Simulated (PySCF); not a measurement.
**Unknowns**

How the numbers were obtained: J: B3LYP/pcJ-1 (spin–dipole term left out of most H,H and C,H couplings), GFN2-xTB structure, shieldings: GIAO PBE0/pcSseg-1, in PySCF 2.14.0 with density-fitted response routines (one conformer, non-relativistic, averaged over atoms made equivalent by symmetry, fast rotation or ring inversion, isolated molecule).

Referencing at the same level of theory: TMS for ¹H and ¹³C. Multiplet labels drop J under 1 Hz and among equivalent protons, and merge close values. Unscaled 3J(H,H) run several per cent high. Where no couplings were computed, multiplicities follow the n + 1 count of equivalent neighbours, and m marks all less simple cases (inequivalent or close neighbours, rings, F or P nearby). Shifts are as computed. Against solution values, carbons near 30 ppm lie about +3 ppm off and those near 130 ppm about +5 ppm. Of 1211 compounds with measured shifts, 218 miss one by over three times the rms of a fit or turn the order of signals round; such compounds aren't used in these exercises. OH and NH positions are gas-phase values without hydrogen bonding to other molecules.

Q: C7H6N2. ¹H NMR (300 MHz, computed): δ 9.57 (br s, 1H), 8.12 (d, J = 1.1 Hz, 1H), 8.10 (d, J = 9.2 Hz, 1H), 7.67 (m, 1H), 7.66 (m, 1H), 7.50 (m, 1H). ¹³C{¹H} NMR (computed): δ 144.4, 137.7, 131.0, 129.1, 126.2, 125.6, 112.8. Identify the compound.

A: `InChI=1S/C7H6N2/c1-2-4-7-6(3-1)5-8-9-7/h1-5H,(H,8,9)`. Rings plus π bonds: 6 (2 rings in the answer). 7 carbon signals for 7 carbons: no two carbons are equivalent. Carbon types of the structure: 2 × C, 5 × CH, leaving 1 H on heteroatoms. δC 144.4, 129.1: ring-fusion aromatic carbon. δC 137.7: aromatic CH next to a ring nitrogen. δC 131.0, 126.2, 125.6, 112.8: aromatic CH. δH 9.57: hydrogen on a pyrrole-type ring nitrogen; labile proton, position sensitive to the medium.

The shifts were computed for this structure.

Q: C7H6N2. ¹H NMR (600 MHz, computed): δ 8.38 (d, 1H), 7.98 (d, 1H), 7.94 (m, 1H), 7.60 (m, 1H), 7.39 (m, 1H), 7.05 (m, 1H). ¹³C{¹H} NMR (computed): δ 149.4, 141.9, 128.6, 127.6, 125.6, 117.8, 113.6. Give a structure.

A: SMILES c1ccn2ccnc2c1. Rings plus π bonds: 6 (2 rings in the answer). 7 carbon signals for 7 carbons: no two carbons are equivalent. Carbon types of the structure: 1 × C, 6 × CH, which accounts for all hydrogens. δC 149.4: ring-fusion aromatic carbon. δC 141.9, 128.6, 113.6: aromatic CH next to a ring nitrogen. δC 127.6, 125.6, 117.8: aromatic CH. δH 8.38, 7.94, 7.60: hydrogen on an aromatic CH next to a ring nitrogen.

This is the structure that produced the data.

Wall-clock times with 15 atoms in the input: PBE0/pcSseg-1 NMR shielding (2 runs), 26 to 32 s each; B3LYP/pcJ-1 indirect spin-spin coupling, 57 s. They ran on one thread (processor not recorded). The times give a sense of scale, and aren't a controlled comparison.
